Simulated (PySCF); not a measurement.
Computed with PySCF with TPSSh-D3(BJ)/def2-TZVP // BP86-D3(BJ)/def2-SVP. Gas-phase values, no solvent. One relaxed conformer stands for a flexible species; it need not be the lowest. 

Reference species: [Zr(F)4(CH3OH)] (neutral, multiplicity 1).

| Item | Result |
|---|---|
| HOMO–LUMO gap | 7.87 eV |

Changed species: [Zr(F)4(H2O)] (adduct with H2O; the reference has adduct with CH3OH).

Q: What does the change do to the HOMO–LUMO gap?

A: the HOMO–LUMO gap rises by 0.71 eV, to 8.58 eV.
